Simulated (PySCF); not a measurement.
## Gas-phase XPS of `C1C[Se]C1`, computed

C3H6Se.
Cartesian coordinates in Å at the PBE0-D3(BJ)/def2-SVP level; atoms count from 1:
```
atom  x, y, z in Å
C1    -0.0948    0.5368   -0.4640
C2     1.1960   -0.1176    0.0422
Se3    0.2070   -1.7337    0.6103
C4    -1.1153   -0.2905    0.3263
H5    -0.1573    1.6270   -0.3086
H6    -0.2128    0.3441   -1.5409
H7     1.9801   -0.3002   -0.7048
H8     1.6327    0.3848    0.9175
H9    -1.3972    0.1582    1.2898
H10   -2.0208   -0.5995   -0.2129
```

Theory: delta-SCF UKS SCAN, pcX-2 on the ionised atom, pcseg-1 elsewhere, spin-free X2C (PySCF). Vertical ΔSCF values, vacuum level as zero.

Question: List the computed XPS lines with their assignment.

Answer: 
| atom(s) | environment | level | binding energy (eV) | above the level's lowest (eV) | count |
| --- | --- | --- | --- | --- | --- |
| C1 | four-membered-ring carbon | C 1s | 291.06 | +0.13 | 1 |
| C2/C4 | sp3 carbon bound to selenium | C 1s | 290.93 | 0.00 | 2 |

The 2 C 1s values lie within 0.13 eV of each other; Gaussian lines of 0.5 eV full width would blend them into one maximum.

Question: Which photon energy gives electrons from C 1s of C2/C4 a kinetic energy of 20 eV, and what is their de Broglie wavelength?

Answer: hν = 290.93 + 20 = 310.93 eV, recoil neglected; λ = 12.264 Å/√(E/eV) = 2.74 Å.

The first atom of each set that the bonding makes equivalent was ionised and stands for the set. No level of selenium is listed. Isolated species at its PBE0-D3(BJ)/def2-SVP geometry, gas phase.

Cost: the PySCF run behind this (10 atoms in its input) took 23 s of wall time on one thread (processor not recorded).
